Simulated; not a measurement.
Values are calculated unless marked as measured or tabulated.
Pu78+, configuration [Ne] 3s2 3p4. Level of theory: scalar-relativistic Kohn-Sham, LB94 model potential, spin-polarised, spherical densities, finite nucleus; open shells are filled with parallel spins first (spin-orbit coupling, left out, can overturn this in heavy ions); Fermi nuclear charge, rms radius 5.8948 fm (a radial shooting solver on a logarithmic mesh with Libxc functionals).

Normalised radial functions P(r) = r R(r), r in bohr:

```
   r/bohr * 3s up, o 3p up, + 3d up (the largest magnitude, 3.11, reaches the edge; | marks zero, & curves that meet)
 0.001257                             &     *
 0.001395                             &      *
  0.00156                             &      *
 0.001731                             +o      *
 0.001921                             +o      *
 0.002148                             +o      *
 0.002384                             +o       *
 0.002645                             +o       *
 0.002958                             +o        *
 0.003283                             +o        *
 0.003672                             + o       *
 0.004074                             + o       *
 0.004521                             + o        *
 0.005056                             +  o       *
  0.00561                             +  o       *
 0.006225                             +   o     *
 0.006963                             +   o     *
 0.007726                             +    o   *
 0.008573                             +     o *
 0.009589                             +      &
  0.01064                             |+    *o
   0.0119                             |+  *    o
  0.01321                             |+ *      o
  0.01465                             |&         o
  0.01639                           * | +         o
  0.01819                         *   | +          o
  0.02018                      *      |  +          o
  0.02257                    *        |  +           o
  0.02504                 *           |   +           o
  0.02801               *             |    +          o
  0.03108              *              |     +         o
  0.03449             *               |       +       o
  0.03858             *               |         +   o
   0.0428              *              |          +o
   0.0475                *            |         o   +
  0.05312                    *        |     o         +
  0.05895                        *    | o               +
  0.06541                          o  *                   +
  0.07316                     o       |      *              +
  0.08118                o            |           *           +
   0.0908           o                 |                 *      +
   0.1007       o                     |                      *  +
   0.1118    o                        |                         &
    0.125   o                         |                        + *
   0.1387   o                         |                      +  *
    0.154     o                       |                   +   *
   0.1722        o                    |                +   *
   0.1911            o                |             +  *
    0.212                o            |         + *
   0.2371                    o        |      +*
   0.2631                       o     |    &
   0.2943                         o   |  &
   0.3266                           o | &
   0.3624                            o|&
   0.4053                             &
   0.4497                             &
```

3s up: eigenvalue -12028.7 eV, 2 radial nodes at r = 0.0150, 0.0649 bohr, <r> = 0.135 bohr, 90 % of the charge inside 0.197 bohr. 3p up: eigenvalue -10878.4 eV, 1 radial node at r = 0.0614 bohr, <r> = 0.137 bohr, 90 % of the charge inside 0.203 bohr. 3d up (empty): eigenvalue -10108.1 eV, 0 radial nodes, <r> = 0.122 bohr, 90 % of the charge inside 0.185 bohr.

Timing: the calculation behind this took 0.26 s on one thread (processor not recorded).
